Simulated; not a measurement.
The gradient vanishes at this geometry of [MoH5]+ (point group C2v).

```xyz
6

Mo     0.3269     0.0000     0.0000
H     -0.5817     0.3392     1.3582
H     -0.5817    -0.3392    -1.3582
H      1.9998     0.0000     0.0000
H     -0.5817     1.3582     0.3392
H     -0.5817    -1.3582    -0.3392
```
Charge +1, spin multiplicity 1.

**Question.** Minimum or saddle, according to PBE/def2-TZVP with def2 ECPs, restricted as run?

**Answer.** First-order saddle, 598i cm⁻¹. Vibrational wavenumbers (cm⁻¹): 598i, 462, 516, 832, 994, 1029, 1057, 1934, 1962, 1968, 1974, 2016. The lowest imaginary mode moves mainly H2, H3, H6, H5, H4. Stepping along it and relaxing lowers the energy by 5.52 kcal/mol: the bonds are kept, in a shape that is five-coordinate with largest angles of 120° and 120° (that point against this one: sorted bond angles differing by up to 27°), and the point group is then Cs (minimum).
